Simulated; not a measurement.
All-electron atom: Fr V in [Hg] 6p3 (the NIST ground configuration). Method: scalar-relativistic Kohn-Sham, HCTH/407, spin-polarised, spherical densities, point nucleus; open shells are filled with parallel spins first (spin-orbit coupling, left out, can overturn this in heavy ions); computed with a radial shooting solver on a logarithmic mesh with Libxc functionals.

Radial electron density D(r) = 4 pi r^2 rho(r):

| r (bohr) | D(r) (e/bohr) | spin D(r) |
|---|---|---|
| 0.0009004 | 14.44 | -0.0000607 |
| 0.00104 | 17.59 | -0.0000714 |
| 0.001211 | 21.58 | -0.0000831 |
| 0.001398 | 26.07 | -0.0000937 |
| 0.001628 | 31.65 | -0.000102 |
| 0.00188 | 37.80 | -0.000105 |
| 0.002188 | 45.26 | -0.0000951 |
| 0.002548 | 53.69 | -0.0000635 |
| 0.002942 | 62.53 | 0.00000114 |
| 0.003425 | 72.59 | 0.000130 |
| 0.003956 | 82.55 | 0.000343 |
| 0.004605 | 93.09 | 0.000720 |
| 0.005318 | 102.6 | 0.00130 |
| 0.006191 | 111.5 | 0.00225 |
| 0.00715 | 118.0 | 0.00364 |
| 0.008324 | 122.4 | 0.00582 |
| 0.00969 | 123.6 | 0.00902 |
| 0.01119 | 121.9 | 0.0133 |
| 0.01303 | 117.9 | 0.0194 |
| 0.01505 | 113.2 | 0.0269 |
| 0.01752 | 109.6 | 0.0365 |
| 0.02023 | 109.6 | 0.0467 |
| 0.02355 | 115.3 | 0.0571 |
| 0.0272 | 126.3 | 0.0646 |
| 0.03166 | 142.1 | 0.0668 |
| 0.03686 | 157.6 | 0.0600 |
| 0.04257 | 166.9 | 0.0440 |
| 0.04956 | 166.6 | 0.0200 |
| 0.05723 | 156.9 | -0.00149 |
| 0.06663 | 142.4 | -0.00944 |
| 0.07695 | 133.2 | 0.00791 |
| 0.08958 | 135.3 | 0.0520 |
| 0.1035 | 147.0 | 0.0988 |
| 0.1204 | 158.7 | 0.119 |
| 0.1402 | 155.9 | 0.0846 |
| 0.1619 | 136.4 | 0.0234 |
| 0.1885 | 109.6 | -0.00459 |
| 0.2177 | 94.98 | 0.0542 |
| 0.2534 | 98.15 | 0.173 |
| 0.2927 | 108.8 | 0.227 |
| 0.3407 | 109.9 | 0.145 |
| 0.3935 | 94.10 | 0.0153 |
| 0.4581 | 68.05 | 0.0244 |
| 0.5333 | 46.65 | 0.265 |
| 0.6159 | 36.57 | 0.521 |
| 0.717 | 32.78 | 0.516 |
| 0.8281 | 29.44 | 0.205 |
| 0.964 | 23.45 | -0.0912 |
| 1.113 | 16.89 | 0.0784 |
| 1.296 | 11.27 | 0.826 |
| 1.497 | 7.816 | 1.71 |
| 1.743 | 5.468 | 2.27 |
| 2.029 | 3.655 | 2.13 |
| 2.343 | 2.196 | 1.50 |
| 2.727 | 1.041 | 0.766 |
| 3.15 | 0.3988 | 0.305 |
| 3.667 | 0.1081 | 0.0909 |
| 4.235 | 0.02414 | 0.0221 |
| 4.93 | 0.003493 | 0.00335 |
| 5.694 | 0.0003679 | 0.000360 |

D(r) has 4 maxima, at r = 0.00954, 0.0457, 0.127, 0.320 bohr, and minima at 0.0188, 0.0814, 0.228 bohr, inside which lie 1.85, 10.95, 30.15 electrons.

The calculation behind this took 0.34 s on one thread of Arm Neoverse V2. The host was shared, so the time is rough.
